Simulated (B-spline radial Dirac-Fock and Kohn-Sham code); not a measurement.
# Conversion-electron coefficients: Bk, 145 keV

Z = 97 (berkelium), transition energy 145 keV. Level of theory: a Dirac-Hartree-Slater potential of the neutral atom with a Latter tail (no hole, which puts coefficients of high multipoles low close above an edge), finite nucleus with surface currents; a radial atomic solver. Subshells that would emit electrons below 1 keV are left out.

```
subshell  electron energy (keV)        E3      E5        M2       M4     M5
       K                  13.44     0.104  0.0318      34.2     24.5   12.3
      L1                 119.74      2.18     165      14.0      456   2590
      L2                 120.63      32.2    2900      1.88     96.6    651
      L3                 125.56      13.3    1050      2.72     1350  14600
      M1                 138.46     0.758    71.8      3.76      168   1120
      M2                 138.86      9.69    1080     0.559     35.4    267
      M3                 140.02      4.06     350     0.819      491   6010
      M4                 140.65     0.160     327    0.0152     11.7    183
      M5                 140.87     0.213     205  0.000751     27.4    777
      N1                 143.25     0.231    23.2      1.08     51.8    361
      N2                 143.44      2.78     328     0.160     10.7   83.0
      N3                 143.75      1.16     102     0.233      146   1840
      N4                 144.04    0.0517     110   0.00495     3.96   63.0
      N5                 144.10    0.0695    68.8  0.000238     9.16    266
      N6                 144.49  0.000152   0.537  3.17e-06   0.0273   1.02
      N7                 144.50  6.93e-05   0.622  1.69e-06  0.00801   1.19
   total                             68.3    6960      59.9     2950  29600
```

Q: For a pure E3 transition, what fraction of decays emits a photon?

A: 1/(1 + α) = 0.0144 with the total α = 68.3; the total includes the outer subshells that are not listed.

Values without a named source are computed, but for edge energies of neutral atoms, which are taken from tables.
